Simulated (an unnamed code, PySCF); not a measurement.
C₆H₁₂Ge, singlet, geometry from GFN2-xTB. Base run: CASSCF(2,3)/STO-3G (PySCF).

Input for PySCF:
```python
from pyscf import gto, scf, mcscf
import numpy

mol = gto.Mole()
mol.atom = '''
    Ge    0.02558675    0.28814096   -0.00719103
    C     1.53800747   -0.96659068    0.34839759
    C     2.79901463   -0.22710625    0.61054184
    C     3.81854835   -0.16450247   -0.22758896
    C    -1.68570499   -0.69668062   -0.30688790
    C    -2.79792148    0.23941660   -0.61084906
    C    -3.78680407    0.52198548    0.21866738
    H     0.35083161    1.14891961   -1.20195057
    H    -0.13773764    1.25080298    1.14206153
    H     1.65467348   -1.62912105   -0.51022438
    H     1.27172108   -1.57652598    1.21425288
    H     2.84030932    0.30069276    1.55542801
    H     4.70932936    0.39638659   -0.00237119
    H     3.80299114   -0.67849986   -1.17510718
    H    -1.53479797   -1.38607088   -1.14031637
    H    -1.91344505   -1.28499220    0.58295090
    H    -2.74977738    0.71881767   -1.58087158
    H    -4.56587231    1.21913128   -0.03794674
    H    -3.85784112    0.06081581    1.19052251
'''
mol.basis = 'sto-3g'
mol.verbose = 4
mol.build()

mf = scf.RHF(mol)
mf.kernel()
mc = mcscf.CASSCF(mf, 3, 2)
mc.fix_spin_(ss=0.0)
mc.kernel()
occ = numpy.linalg.eigvalsh(mc.fcisolver.make_rdm1(mc.ci, mc.ncas, mc.nelecas))[::-1]
ss = mc.fcisolver.spin_square(mc.ci, mc.ncas, mc.nelecas)[0]
print('natural occupations', occ.round(4), ' <S^2>', round(ss, 4))
```

Programs used: unnamed code, PySCF; a row that names a program was run with it.

Variants of this job, named by their change:

```json
[
 {"change": "base", "ΔE vs base (mEh)": "0.000", "natural occupations": "1.89 0.11 0.00", "<S^2> of the state": "0.00"},
 {"change": "fix_spin_ = off", "ΔE vs base (mEh)": "0.000", "natural occupations": "1.89 0.11 0.00", "<S^2> of the state": "0.00"},
 {"change": "conv_tol = 1e-5", "ΔE vs base (mEh)": "0.530", "natural occupations": "1.89 0.11 0.00", "<S^2> of the state": "0.00"},
 {"change": "state_average = 2 states", "ΔE vs base (mEh)": "[?]", "natural occupations": "-", "<S^2> of the state": "-"},
 {"change": "solver = newton", "ΔE vs base (mEh)": "28.698", "natural occupations": "1.98 0.01 0.01", "<S^2> of the state": "0.00"},
 {"change": "active space = 8 electrons, 7 orbitals", "ΔE vs base (mEh)": "[?]", "natural occupations": "[?]", "<S^2> of the state": "0.00"},
 {"change": "correction = SC-NEVPT2", "ΔE vs base (mEh)": "-348.1", "natural occupations": "1.89 0.11 0.00", "<S^2> of the state": "0.00"},
 {"change": "active space = 8 electrons, 9 orbitals", "ΔE vs base (mEh)": "-67.964", "natural occupations": "1.98 1.98 1.89 1.88 0.12 0.11 0.03 0.02 0.00", "<S^2> of the state": "0.00"},
 {"change": "orbitals = fixed (CASCI)", "ΔE vs base (mEh)": "[?]", "natural occupations": "[?]", "<S^2> of the state": "0.00"},
 {"change": "start = MP2 natural orbitals", "ΔE vs base (mEh)": "0.533", "natural occupations": "1.89 0.11 0.00", "<S^2> of the state": "0.00"},
 {"change": "code = unnamed; correction = SC-NEVPT2, all electrons", "ΔE vs base (mEh)": "-348.1", "natural occupations": "-", "<S^2> of the state": "-"}
]
```

### Question
Some entries are withheld; supply them.

### Answer

- state_average = 2 states, ΔE vs base (mEh): 41.275
- active space = 8 electrons, 7 orbitals, ΔE vs base (mEh): -53.989
- active space = 8 electrons, 7 orbitals, natural occupations: 2.00 1.98 1.89 1.89 0.11 0.11 0.02
- orbitals = fixed (CASCI), ΔE vs base (mEh): 34.982
- orbitals = fixed (CASCI), natural occupations: 1.99 0.01 0.01

Active orbitals are taken around the Fermi level unless the row says otherwise; CASSCF can end in different local minima, and two programs can end on different orbitals. State-averaged rows give the lowest state.
